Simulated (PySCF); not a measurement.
This PySCF input asks for the NMR shieldings of C₆H₈BNO; the geometry comes from GFN2-xTB.

```python
import basis_set_exchange as bse
import numpy as np
from pyscf import gto, dft
from pyscf.prop import nmr

atoms = """
C     0.434976    1.155510    0.390694
C     0.739414    0.890001   -0.877319
B     1.689588   -0.275426   -1.308582
N     0.354905   -1.393740   -3.186794
C    -0.114185   -0.351464   -3.103831
C    -0.682345    0.959404   -2.946040
C     0.195478    1.781468   -1.979552
C     1.329555    2.448730   -2.723951
O     1.426102    2.525323   -3.914886
H     0.797835    0.534972    1.192015
H    -0.160439    2.008071    0.685466
H     2.544139   -0.037288   -2.071269
H     1.691585   -1.276829   -0.711898
H    -0.717738    1.453709   -3.922109
H    -1.697321    0.854445   -2.554911
H    -0.400435    2.596988   -1.547248
H     2.081202    2.897483   -2.047839
"""
names = dict.fromkeys(["C", "B", "N", "O", "H"], "pcSseg-1")
basis = {el: gto.basis.parse(bse.get_basis(n, elements=[el], fmt="nwchem")) for el, n in names.items()}
mol = gto.M(atom=atoms, basis=basis, charge=0, verbose=0)
mf = dft.RKS(mol, xc="PBE0")
mf.grids.level = 2
mf.grids.alignment = dft.numint.BLKSIZE   # the property module wants whole blocks of grid points
mf.conv_tol = 1e-9
mf.kernel()

calc = nmr.RKS(mf)   # GIAO
C = mf.mo_coeff
Co = C[:, mf.mo_occ > 0]
resp = mf.gen_response(singlet=True, hermi=2)
def vind(x):   # induced exchange potential for any number of trial vectors
    d = np.einsum("pi,xij,qj->xpq", C, 2 * x.reshape(-1, C.shape[1], Co.shape[1]), Co, optimize=True)
    return np.einsum("xpq,pi,qj->xij", resp(d - d.transpose(0, 2, 1)), C, Co, optimize=True).ravel()
mo1, _ = nmr.rhf.solve_mo1(calc, with_cphf=vind)
sigma = calc.kernel(mo1)
for i, s in enumerate(sigma):   # ppm
    print("%2d %-2s %9.2f" % (i, mol.atom_pure_symbol(i), np.trace(s) / 3))
```

Task: What are the results?

Result: 
```
 0 C      46.33
 1 C      27.33
 2 B      43.05
 3 N     -28.24
 4 C      58.28
 5 C     170.33
 6 C     117.19
 7 C     -17.66
 8 O    -344.83
 9 H      25.55
10 H      25.46
11 H      25.51
12 H      25.14
13 H      28.24
14 H      29.63
15 H      28.53
16 H      21.88
```

These numbers come from an equivalent density-fitted implementation of the same equations, which agrees with the script to about 0.01 ppm for H and up to a few tenths of a ppm for heavy atoms, so last digits may differ.

Size and cost of the density-fitted run: 193 basis functions, 68 s wall time on 1 thread of an Arm Neoverse N1, shared host; peak memory 0.77 GiB.
